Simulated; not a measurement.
Spin states of H2N (charge +1) ([NH2+]). Each multiplicity (1, 3) was relaxed separately, from its own r2SCANh/def2-TZVP geometry; that of the singlet:

```xyz
3

N     -0.0034     0.1831     0.0050
H     -0.9946    -0.1098     0.0036
H      0.9979    -0.0732    -0.0087
```

Charge 1. Energies are electronic, without zero-point terms. Only these multiplicities were tried. The multiplicity alone is fixed; the spatial state is the one that the search reached.

Give the order of the spin states from frozen-core CCSD(T)/def2-TZVP (restricted for the singlet, unrestricted otherwise).

Triplet < singlet. The triplet lies lowest; the singlet follows 30.5 kcal/mol above it.

| state | ΔE (kcal/mol) | <S²> of the reference | point group | bonding | Hessian |
|---|---|---|---|---|---|
| singlet | 30.5 | 0.00 | C2v | same bonds | minimum |
| triplet | 0.0 | 2.02 | C2v | same bonds | minimum |

- singlet: Bonds (Å): N1–H2 1.053, N1–H3 1.053; angles (°): H2–N1–H3 107.9.
- triplet: Bond lengths (Å): N1–H2 1.035, N1–H3 1.035; angles (°): H2–N1–H3 152.5.

singlet: The log notes that the restricted HF determinant, a minimum among restricted ones, is lowered by spin polarisation, as is common in HF with low-lying triplets, stretched bonds or diradicals.
